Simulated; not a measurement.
Values are calculated unless marked as measured or tabulated.
Lv I, 116 electrons, occupied as [Rn] 5f14 6d10 7s2 7p3 7d1 (a chosen configuration; the ground configuration is not known). Level of theory: scalar-relativistic Kohn-Sham, PW91, spin-polarised, spherical densities, finite nucleus; open shells are filled with parallel spins first (spin-orbit coupling, left out, can overturn this in heavy ions); Fermi nuclear charge, rms radius 6.12 fm (estimated from 0.836 A^(1/3) + 0.57 fm) (a radial shooting solver on a logarithmic mesh with Libxc functionals).

X-ray form factor f0, the Fourier transform of the density (f0(0) = 116):

| sin(theta)/lambda (1/angstrom) | f0 (electrons) |
|---|---|
| 0.05 | 113.862 |
| 0.1 | 109.724 |
| 0.15 | 104.629 |
| 0.2 | 99.189 |
| 0.25 | 93.826 |
| 0.3 | 88.716 |
| 0.4 | 79.488 |
| 0.5 | 71.635 |
| 0.6 | 65.000 |
| 0.8 | 54.491 |
| 1 | 46.596 |
| 1.25 | 39.324 |
| 1.5 | 34.023 |
| 2 | 26.279 |

Run time: the run behind this needed 0.38 s on one thread (processor not recorded).
